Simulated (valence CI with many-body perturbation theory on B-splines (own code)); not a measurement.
E1 line list for Fr⁷³⁺

Computed by valence CI with perturbative core correlation (CI+MBPT): four valence electrons over a frozen Dirac-Fock core [Ne], radial functions for each j: 11 s, 11 p, 10 d, 8 f, 5 g, 2 h, with the one-electron correlation potential Σ1, the two-electron term Σ2, the three-electron term Σ3, Breit, model QED; selected CI, second order for the rest, scaled by the run's own slope (own B-spline code, finite nucleus).

No measured spectrum was set against this ion. As an estimate, large intervals hold to a few tenths of a per cent, small ones and those within an open d or f shell to about a per cent. Among the levels kept, up to 590 cm⁻¹ of a level comes from second order outside the variational space, and about a tenth of that is noise between levels of different J, which matters for small intervals.

Lines 101 to 150 of 553 in falling wavelength, among levels below 3231.3 eV, chosen from the strongest by gf and those to the six lowest levels. Wavelengths and rates use the calculated energies. Electric multipoles are in the length gauge with retardation, E1 and E2 with the static RPA response of the core. Weak lines are less certain than strong ones. Lines between different terms over intervals too small for the method are left out, as are lines whose strength nearly cancels. The highest levels of a list are the least certain.

Levels are named by their leading jj configuration (3d3/2^4 stands for four electrons in 3d with j = 3/2), which in mixed levels can hold well under half, so a name can repeat and another be missing. Letters in brackets count levels of one name in rising energy.

```csv
λ vac (nm),Upper,Lower,A (s⁻¹),log gf,Branch %
2.811,(3s 3p1/2 3d5/2^2) J=3 [b],(3s 3p1/2 3p3/2 3d5/2) J=2 [c],3.36e+11,-0.56,16.2
2.810,(3s 3p1/2 3d5/2^2) J=3 [b],(3s 3p1/2 3p3/2 3d5/2) J=3 [d],1.94e+11,-0.79,9.3
2.802,(3p1/2^2 3d5/2^2) J=2,(3p1/2^2 3p3/2 3d5/2) J=1,2.00e+11,-0.93,14.9
2.796,(3s^2 3d5/2^2) J=2,(3s^2 3p3/2 3d5/2) J=1,3.59e+11,-0.68,23.2
2.791,(3p1/2^2 3d3/2 3d5/2) J=3,(3s 3p1/2 3d3/2^2) J=2 [a],1.14e+11,-1.03,15.7
2.790,(3p1/2^2 3d3/2 3d5/2) J=4,(3s 3p1/2 3d3/2^2) J=3,1.08e+11,-0.95,13.5
2.790,(3p1/2^2 3d5/2^2) J=4,(3p1/2^2 3p3/2 3d5/2) J=3,4.69e+11,-0.31,39.8
2.788,(3s^2 3d5/2^2) J=4,(3s^2 3p3/2 3d5/2) J=3,9.48e+11,0.00,69.9
2.788,(3s 3p3/2^2 3d5/2) J=1 [a],(3s 3p3/2^3) J=2,3.86e+11,-0.87,5.6
2.783,(3s 3p3/2^2 3d5/2) J=3 [a],(3s 3p3/2^3) J=2,1.78e+11,-0.84,3.2
2.778,(3s 3p1/2 3d5/2^2) J=1 [a],(3s 3p1/2 3p3/2 3d5/2) J=0,2.11e+11,-1.13,10.8
2.777,(3s 3p1/2 3d5/2^2) J=2 [b],(3s 3p1/2 3p3/2 3d5/2) J=2 [c],1.21e+11,-1.15,6.7
2.776,(3s 3p1/2 3d5/2^2) J=2 [b],(3s 3p1/2 3p3/2 3d5/2) J=3 [d],1.47e+11,-1.07,8.1
2.770,(3s 3p1/2 3d3/2 3d5/2) J=4 [b],(3s 3p1/2 3p3/2 3d3/2) J=3 [b],1.36e+11,-0.85,9.7
2.769,(3s 3p1/2 3d3/2 3d5/2) J=2 [d],(3s 3p1/2 3p3/2 3d3/2) J=1 [d],2.95e+11,-0.77,1.9
2.769,(3s 3p1/2 3d5/2^2) J=2 [b],(3s 3p1/2 3p3/2 3d5/2) J=1 [c],1.40e+11,-1.09,7.7
2.769,(3s 3p1/2 3d3/2 3d5/2) J=1 [b],(3s 3p1/2 3p3/2 3d3/2) J=1 [c],4.06e+11,-0.85,25.4
2.758,(3s 3p1/2 3d5/2^2) J=1 [a],(3s 3p1/2 3p3/2 3d5/2) J=1 [c],3.50e+11,-0.92,17.9
2.748,(3s 3p1/2 3d3/2 3d5/2) J=3 [d],(3s 3p1/2 3p3/2 3d3/2) J=2 [d],4.15e+11,-0.48,3.3
2.746,(3s^2 3p3/2 3d5/2) J=2,(3s^2 3p3/2^2) J=2,4.23e+11,-0.62,85.4
2.745,(3s 3p1/2 3d3/2 3d5/2) J=0,(3s 3p1/2 3p3/2 3d3/2) J=1 [c],5.64e+11,-1.20,37.8
2.741,(3s 3p1/2 3d5/2^2) J=4 [a],(3s 3p1/2 3p3/2 3d5/2) J=3 [a],6.61e+11,-0.17,45.9
2.739,(3s 3p1/2 3d3/2 3d5/2) J=3 [b],(3s 3p1/2 3p3/2 3d3/2) J=2 [b],2.91e+11,-0.64,20.9
2.738,(3s^2 3d3/2 3d5/2) J=3,(3s^2 3p3/2 3d3/2) J=2,5.52e+11,-0.36,3.2
2.736,(3s 3p1/2^2 3d5/2) J=2,(3s 3p1/2^2 3p3/2) J=1,4.14e+11,-0.63,65.3
2.735,(3s 3p1/2 3d3/2 3d5/2) J=3 [a],(3s 3p1/2 3p3/2 3d3/2) J=3 [a],8.41e+10,-1.18,11.2
2.730,(3s 3p1/2 3d5/2^2) J=5,(3s 3p1/2 3p3/2 3d5/2) J=4 [b],4.26e+11,-0.28,39.8
2.727,(3s 3p1/2 3d5/2^2) J=2 [a],(3s 3p1/2 3p3/2 3d5/2) J=1 [a],1.71e+11,-1.02,11.9
2.725,(3s 3p1/2 3p3/2 3d5/2) J=0,(3s 3p1/2 3p3/2^2) J=1 [b],7.38e+11,-1.09,26.7
2.720,(3s^2 3p1/2 3d5/2) J=2,(3s^2 3p1/2 3p3/2) J=2,9.28e+10,-1.29,12.4
2.720,(3s 3p1/2 3d3/2 3d5/2) J=1 [c],(3s 3p1/2 3p3/2 3d3/2) J=0 [b],2.38e+11,-1.10,1.4
2.714,(3s 3p1/2 3d5/2^2) J=4 [b],(3s 3p1/2 3p3/2 3d5/2) J=4 [c],2.83e+11,-0.55,21.5
2.713,(3s^2 3d5/2^2) J=2,(3s^2 3p3/2 3d5/2) J=3,1.93e+11,-0.97,12.5
2.712,(3s 3p1/2 3d3/2 3d5/2) J=2 [a],(3p1/2^2 3p3/2^2) J=2,2.46e+11,-0.87,8.8
2.711,(3s 3p3/2^2 3d5/2) J=1 [b],(3s 3p3/2^3) J=1,8.11e+11,-0.57,4.9
2.706,(3s^2 3p1/2 3d5/2) J=3,(3s^2 3p1/2 3p3/2) J=2,5.48e+11,-0.38,100.0
2.705,(3s 3p1/2 3p3/2 3d5/2) J=2 [a],(3s 3p1/2 3p3/2^2) J=2 [a],4.19e+11,-0.64,24.8
2.702,(3s 3p1/2 3p3/2 3d5/2) J=3 [b],(3s 3p1/2 3p3/2^2) J=3,4.50e+11,-0.46,26.1
2.700,(3p1/2^2 3d3/2 3d5/2) J=2,(3p1/2^2 3p3/2 3d3/2) J=1,2.79e+11,-0.82,36.2
2.693,(3s 3p1/2 3d3/2 3d5/2) J=1 [c],(3s 3p1/2 3p3/2 3d3/2) J=1 [d],2.29e+11,-1.13,1.3
2.690,(3s 3p1/2 3d3/2 3d5/2) J=3 [c],(3s 3p1/2 3p3/2 3d3/2) J=2 [c],5.31e+11,-0.39,4.2
2.688,(3p1/2^2 3p3/2 3d5/2) J=2,(3s 3p1/2 3p3/2 3d3/2) J=1 [a],1.50e+11,-1.09,6.9
2.686,(3s 3p1/2 3d5/2^2) J=1 [b],(3s 3p1/2 3p3/2 3d5/2) J=2 [d],4.95e+11,-0.79,25.7
2.686,(3s 3p1/2 3d3/2 3d5/2) J=2 [b],(3s 3p1/2 3p3/2 3d3/2) J=2 [b],3.41e+11,-0.73,26.8
2.678,(3s 3p1/2 3d5/2^2) J=2 [b],(3s 3p1/2 3p3/2 3d5/2) J=1 [b],1.67e+11,-1.05,9.2
2.675,(3s^2 3d3/2 3d5/2) J=3,(3s^2 3p3/2 3d3/2) J=3,9.34e+10,-1.15,0.5
2.675,(3p1/2^2 3p3/2 3d5/2) J=1,(3p1/2^2 3p3/2^2) J=0,4.61e+11,-0.83,16.1
2.674,(3s 3p1/2 3p3/2 3d5/2) J=4 [b],(3s 3p1/2 3p3/2^2) J=3,4.21e+11,-0.39,40.7
2.671,(3s 3p1/2 3d5/2^2) J=3 [b],(3s 3p1/2 3p3/2 3d5/2) J=3 [c],1.88e+11,-0.85,9.0
2.668,(3s 3p1/2 3p3/2 3d5/2) J=2 [d],(3s 3p1/2 3p3/2^2) J=1 [b],7.70e+11,-0.39,6.4
```

**Question.** How does gf follow from A for the line at 2.736 nm?

**Answer.** gf = 1.4992 × (2J+1)_upper × A / σ², with σ = 3655286 cm⁻¹ and 2J+1 = 5: gf = 0.232.

Timing: the run behind this needed 2 min on one thread of AMD EPYC 7R43 (Zen 3). The host was shared with other jobs.
